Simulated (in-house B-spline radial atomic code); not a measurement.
# Ionising Sg VI (Sg5+) with different functionals

Computed with a radial B-spline atomic code at the basis-set limit: scalar-relativistic (spin-free X2C) Hamiltonian, Fermi nucleus of rms radius 5.96664 fm, spin-polarised at highest spin, spherical fractional occupations for the functionals, and exact exchange of hybrids averaged over the configuration. The ionisation energy is the difference of two self-consistent energies, [Rn] 5f14 6d1 → [Rn] 5f14, without Breit or QED terms; ε is the level of the shell that loses the electron (its least bound occupied spin orbital). There is no spin-orbit coupling in this Hamiltonian.

```tsv
method	rung	ΔSCF (eV)	-ε(6d) (eV)
PBE0	global hybrid	58.19	53.80
B3LYP	global hybrid	58.41	53.63
TPSSh	global hybrid	57.98	52.67
BHandHLYP	global hybrid	?	?
r2SCAN0	global hybrid	57.90	53.65
B97-1	global hybrid	58.02	53.31
HSE06	range-separated hybrid	?	?
wB97X	range-separated hybrid	57.65	55.94
CAM-B3LYP	range-separated hybrid	58.43	55.43
LC-wPBE	range-separated hybrid	58.18	56.73
```

Task: What does HSE06 give?

Result: ΔSCF 58.17 eV, and -ε(6d) = 53.36 eV.

Task: What does BHandHLYP give?

Result: ΔSCF 58.24 eV, and -ε(6d) = 55.32 eV.

Task: Among the functionals, which spreads more, the ΔSCF values or the orbital energies?

Result: The orbital energies: ΔSCF values span about 0.78 eV and the orbital energies 4.07 eV; here energy differences depend much less on the functional than eigenvalues do.

Task: How do they compare with the NIST value?

Result: NIST lists 59.3 eV ± 0.5 (semi-empirical, ground level to ground level). Errors run from -1.65 to -0.87 eV. The correlated functionals all miss on the same side by more than they spread, so the cause is common to them (spin-orbit coupling, Breit-QED terms, multiplet and fine-structure energies, or a listed next ion that isn't the cheapest removal here) and closeness doesn't rank the functionals.

Timing: 10 timed runs behind this needed 0.67 to 3.4 s of wall time each (median 0.89 s), on one thread (processor not recorded).
